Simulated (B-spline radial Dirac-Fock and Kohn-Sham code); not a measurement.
**Electron momentum distribution of Rf⁸⁶⁺: Compton profiles**

System: rutherfordium as Rf⁸⁶⁺, 1s2 2s2 2p6 3s2 3p6 (predicted ground configuration).

The computed values come from a B-spline atomic structure program: the impulse approximation on relativistic Hartree-Fock (Dirac-Fock) wave functions, averaged over the configuration. pz is in atomic units of momentum; subshell profiles are per electron, for a selection of subshells; open shells are spread over both j values by their weights.

| pz | J total | J 1s1/2 | J 2p1/2 | J 3p1/2 | J 3p3/2 |
| --- | --- | --- | --- | --- | --- |
| 0 | 0.3878 | 0.00602 | 0.0102 | 0.0261 | 0.0296 |
| 1 | 0.3868 | 0.00602 | 0.0102 | 0.0261 | 0.0296 |
| 1.2 | 0.3864 | 0.00602 | 0.0102 | 0.0261 | 0.0296 |
| 1.4 | 0.3859 | 0.00602 | 0.0102 | 0.0261 | 0.0296 |
| 1.6 | 0.3853 | 0.00602 | 0.0102 | 0.0261 | 0.0296 |
| 1.8 | 0.3846 | 0.00602 | 0.0102 | 0.0261 | 0.0296 |
| 2 | 0.3839 | 0.00602 | 0.0102 | 0.0261 | 0.0296 |
| 2.5 | 0.3816 | 0.00602 | 0.0102 | 0.0260 | 0.0295 |
| 3 | 0.3789 | 0.00601 | 0.0102 | 0.0260 | 0.0295 |
| 4 | 0.3719 | 0.00600 | 0.0102 | 0.0259 | 0.0293 |
| 5 | 0.3629 | 0.00599 | 0.0102 | 0.0257 | 0.0290 |
| 7 | 0.3391 | 0.00597 | 0.0102 | 0.0250 | 0.0276 |
| 10 | 0.2923 | 0.00591 | 0.0102 | 0.0225 | 0.0236 |
| 15 | 0.2069 | 0.00577 | 0.00994 | 0.0154 | 0.0137 |
| 20 | 0.1427 | 0.00559 | 0.00945 | 0.00816 | 0.00583 |
| 30 | 0.08324 | 0.00511 | 0.00777 | 0.00168 | 0.00164 |
| 40 | 0.05475 | 0.00454 | 0.00569 | 0.00105 | 0.00153 |
| 60 | 0.02351 | 0.00336 | 0.00254 | 0.000780 | 0.000655 |
| 100 | 0.006490 | 0.00163 | 0.000493 | 0.000170 | 6.51e-05 |

J(0) = 0.3878. The 3p3/2 subshell gives the largest part, 31 %.

Mean momentum ⟨p⟩ by subshell (a.u.): 1s1/2 145, 2s1/2 51.7, 2p1/2 66.0, 2p3/2 48.4, 3s1/2 26.6, 3p1/2 31.2, 3p3/2 26.1.
